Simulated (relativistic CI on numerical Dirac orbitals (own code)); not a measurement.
Level scheme of Rf LIV

Method of calculation: Dirac-Coulomb-Breit CI, KLI orbitals optimised for each configuration, a model potential for QED, unscaled Slater integrals (own radial code, finite nucleus).

Configurations in the expansion (outside the closed core [Ar] 3d10 4p6 4d10): 4s2.4f5, 4s2.4f4.5s, 4s2.4f4.5p, 4s2.4f3.5s2, 4s.4f6, 4s2.4f3.5s.5p, 4s2.4f3.5p2, 4s2.4f4.6s. Levels of other configurations are missing.

The lowest level is 4s2.4f5 4G°_5/2, with 35 % of that term; Hund's rules for 4s2.4f5 give 6H° with J = 5/2, of which the calculation keeps J, while another term leads.

| No. | Configuration | Term | J | E (cm⁻¹) | % | Landé g | Lifetime (s) |
| --- | --- | --- | --- | --- | --- | --- | --- |
| 1 | 4s2.4f5 | 4G° | 5/2 | 0 | 35 | 0.757 |  |
| 2 | 4s2.4f5 | 6H° | 7/2 | 187816 | 39 | 0.975 | 3.94e-06 |
| 3 | 4s2.4f5 | 6H° | 5/2 | 201900 | 31 | 0.906 | 4.56e-06 |
| 4 | 4s2.4f5 | 4F° | 3/2 | 209945 | 38 | 0.830 | 7.51e-06 |
| 5 | 4s2.4f5 | 4D° | 1/2 | 228846 | 36 | -0.046 | 2.99e-03 |
| 6 | 4s2.4f5 | 2L° | 15/2 | 233622 | 29 | 0.986 |  |
| 7 | 4s2.4f5 | 2H° | 9/2 | 243675 | 22 | 1.000 | 2.50e-04 |
| 8 | 4s2.4f5 | 4I° | 11/2 | 257129 | 20 | 0.995 | 2.48e-02 |
| 9 | 4s2.4f5 | 2K° | 13/2 | 263311 | 22 | 0.987 | 4.25e-03 |
| 10 | 4s2.4f5 | 2G° | 7/2 | 280269 | 18 | 1.061 | 4.88e-05 |
| 11 | 4s2.4f5 | 2G° | 9/2 | 306073 | 17 | 1.068 | 1.76e-04 |
| 12 | 4s2.4f5 | 2D° | 5/2 | 326031 | 18 | 1.233 | 2.58e-05 |
| 13 | 4s2.4f5 | 2H° | 11/2 | 336878 | 23 | 1.095 | 3.25e-04 |
| 14 | 4s2.4f5 | 4P° | 3/2 | 349531 | 26 | 1.478 | 1.48e-04 |
| 15 | 4s2.4f5 | 6H° | 9/2 | 410552 | 37 | 1.031 | 2.08e-06 |
| 16 | 4s2.4f5 | 6F° | 5/2 | 421143 | 34 | 0.913 | 1.89e-06 |
| 17 | 4s2.4f5 | 4M° | 15/2 | 427410 | 35 | 1.052 | 4.43e-06 |
| 18 | 4s2.4f5 | 4F° | 3/2 | 433416 | 46 | 0.766 | 2.91e-06 |
| 19 | 4s2.4f5 | 6H° | 11/2 | 433746 | 40 | 1.041 | 4.12e-06 |
| 20 | 4s2.4f5 | 2G° | 7/2 | 435656 | 21 | 1.050 | 2.55e-06 |
| 21 | 4s2.4f5 | 2P° | 1/2 | 438558 | 50 | 0.189 | 2.82e-06 |
| 22 | 4s2.4f5 | 4L° | 13/2 | 440995 | 32 | 1.045 | 4.93e-06 |
| 23 | 4s2.4f5 | 4M° | 17/2 | 444369 | 52 | 1.015 | 6.05e-06 |
| 24 | 4s2.4f5 | 4D° | 7/2 | 447573 | 27 | 1.248 | 3.25e-05 |
| 25 | 4s2.4f5 | 4F° | 5/2 | 463573 | 17 | 1.147 | 3.12e-06 |
| 26 | 4s2.4f5 | 4G° | 7/2 | 466322 | 37 | 0.989 | 5.72e-06 |
| 27 | 4s2.4f5 | 6F° | 9/2 | 471795 | 26 | 1.068 | 5.39e-06 |
| 28 | 4s2.4f5 | 4L° | 15/2 | 476124 | 48 | 1.001 | 9.29e-06 |
| 29 | 4s2.4f5 | 2N° | 19/2 | 476851 | 37 | 1.024 | 2.14e-03 |
| 30 | 4s2.4f5 | 2N° | 21/2 | 476870 | 46 | 1.027 |  |
| 31 | 4s2.4f5 | 4H° | 9/2 | 481442 | 33 | 1.041 | 7.33e-06 |
| 32 | 4s2.4f5 | 4P° | 3/2 | 483679 | 38 | 1.569 | 6.25e-06 |
| 33 | 4s2.4f5 | 2M° | 17/2 | 484891 | 52 | 0.996 | 3.16e-03 |
| 34 | 4s2.4f5 | 2H° | 11/2 | 487962 | 25 | 1.013 | 1.24e-05 |
| 35 | 4s2.4f5 | 4K° | 13/2 | 488680 | 35 | 0.998 | 8.53e-06 |
| 36 | 4s2.4f5 | 2K° | 13/2 | 494600 | 33 | 1.014 | 1.15e-05 |
| 37 | 4s2.4f5 | 4I° | 9/2 | 506221 | 22 | 1.048 | 4.72e-06 |
| 38 | 4s2.4f5 | 6F° | 11/2 | 506944 | 27 | 1.116 | 5.23e-06 |
| 39 | 4s2.4f5 | 4G° | 5/2 | 510224 | 38 | 0.850 | 8.96e-06 |
| 40 | 4s2.4f5 | 2K° | 15/2 | 521349 | 40 | 1.064 | 1.88e-05 |
| 41 | 4s2.4f5 | 2F° | 7/2 | 526776 | 23 | 1.128 | 6.64e-06 |
| 42 | 4s2.4f5 | 4G° | 5/2 | 532368 | 41 | 1.080 | 3.29e-06 |
| 43 | 4s2.4f5 | 2H° | 11/2 | 535204 | 37 | 0.988 | 7.31e-06 |
| 44 | 4s2.4f5 | 4H° | 7/2 | 543240 | 33 | 0.890 | 1.26e-05 |
| 45 | 4s2.4f5 | 2D° | 3/2 | 543367 | 28 | 1.246 | 6.70e-06 |
| 46 | 4s2.4f5 | 2H° | 11/2 | 551262 | 36 | 1.058 | 9.04e-06 |
| 47 | 4s2.4f5 | 2G° | 9/2 | 553921 | 26 | 1.035 | 2.12e-05 |
| 48 | 4s2.4f5 | 2D° | 5/2 | 556987 | 35 | 1.199 | 1.17e-05 |
| 49 | 4s2.4f5 | 4G° | 7/2 | 557102 | 27 | 1.116 | 4.87e-06 |
| 50 | 4s2.4f5 | 2I° | 13/2 | 558545 | 30 | 1.043 | 1.00e-05 |
| 51 | 4s2.4f5 | 4P° | 1/2 | 590424 | 49 | 1.393 | 3.03e-06 |
| 52 | 4s2.4f5 | 4D° | 3/2 | 594208 | 30 | 1.070 | 2.50e-06 |
| 53 | 4s2.4f5 | 4I° | 9/2 | 599294 | 20 | 1.009 | 3.24e-06 |
| 54 | 4s2.4f5 | 6P° | 7/2 | 605029 | 36 | 1.226 | 5.94e-06 |
| 55 | 4s2.4f5 | 4I° | 13/2 | 606543 | 24 | 1.092 | 5.03e-06 |
| 56 | 4s2.4f5 | 4K° | 17/2 | 622118 | 41 | 1.071 | 2.62e-05 |
| 57 | 4s2.4f5 | 2H° | 11/2 | 622542 | 24 | 1.095 | 5.50e-06 |
| 58 | 4s2.4f5 | 2H° | 9/2 | 639330 | 31 | 1.006 | 1.72e-05 |
| 59 | 4s2.4f5 | 6H° | 15/2 | 640125 | 30 | 1.101 | 3.00e-06 |
| 60 | 4s2.4f5 | 4I° | 11/2 | 652939 | 26 | 1.052 | 1.94e-06 |
| 61 | 4s2.4f5 | 6H° | 13/2 | 653698 | 27 | 1.067 | 2.82e-06 |
| 62 | 4s2.4f5 | 2K° | 15/2 | 658329 | 28 | 1.071 | 5.36e-06 |
| 63 | 4s2.4f5 | 4F° | 5/2 | 663921 | 25 | 1.038 | 2.67e-06 |
| 64 | 4s2.4f5 | 2F° | 7/2 | 666022 | 26 | 1.109 | 2.65e-06 |
| 65 | 4s2.4f5 | 2H° | 11/2 | 670590 | 33 | 1.096 | 1.28e-05 |
| 66 | 4s2.4f5 | 2G° | 9/2 | 670780 | 23 | 1.136 | 3.93e-06 |
| 67 | 4s2.4f5 | 2K° | 13/2 | 672643 | 31 | 1.046 | 7.38e-06 |
| 68 | 4s2.4f5 | 4F° | 7/2 | 672703 | 18 | 1.058 | 2.34e-06 |
| 69 | 4s2.4f5 | 4F° | 5/2 | 673057 | 24 | 1.071 | 2.61e-06 |
| 70 | 4s2.4f5 | 4K° | 17/2 | 675890 | 39 | 1.063 | 3.26e-06 |

Energies count from the lowest computed level; ° marks odd parity; lifetimes are radiative, by E1, M1, E2, M2 decay to levels of this space only; some are left blank where a channel outside the calculation adds to the decay or the decay crosses a small, uncertain gap.

The mean weight of the leading LS term, summed over parents, in these 70 levels is 32 %, and that of the leading jj configuration (from the same eigenvectors) 88 %, so jj coupling describes them better and the LS labels are nominal.

At this charge energies of transitions that change n are usually good to better than 1 %, and those within a shell (Δn = 0) to a few per cent.

LS names give the leading component of a level, which can be under half, so a name can repeat, a term be missing and a line seem to break the LS rules.

Run time: the run behind this took 1.8 s on one thread (processor not recorded).
